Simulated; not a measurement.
Results of a calculation; reference values are marked as such.
Species: Db3+. Configuration: [Rn] 5f14 6d2. Level of theory: Dirac Kohn-Sham, LDA (Slater exchange, Perdew-Wang correlation), spin-unpolarised, spherical densities, finite nucleus; open shells fill j = l - 1/2 first; Fermi nuclear charge, rms radius 5.96 fm (estimated from 0.836 A^(1/3) + 0.57 fm) (a radial shooting solver on a logarithmic mesh with Libxc functionals).

Spin-orbit splittings of the eigenvalues, e(l+1/2) - e(l-1/2), with zeta = 2 splitting/(2l+1) and mean radii in bohr:

shell,occ.,splitting (eV),zeta (eV),<r> j=l-1/2,<r> j=l+1/2
2p,6,7563,5042,0.03593,0.04810
3p,6,1801,1201,0.1112,0.1329
3d,10,331.8,132.7,0.1136,0.1197
4p,6,499.8,333.2,0.2532,0.2939
4d,10,85.87,34.35,0.2863,0.2976
4f,14,24.53,7.009,0.2782,0.2835
5p,6,135.9,90.62,0.5279,0.6119
5d,10,19.80,7.918,0.6596,0.6872
5f,14,3.352,0.9578,0.8862,0.9121
6p,6,23.03,15.35,1.216,1.471
6d,2,1.650,0.6599,2.008,2.114

The run behind this took 0.19 s on one thread of Arm Neoverse V2. The host was shared with other jobs, which can slow a run.
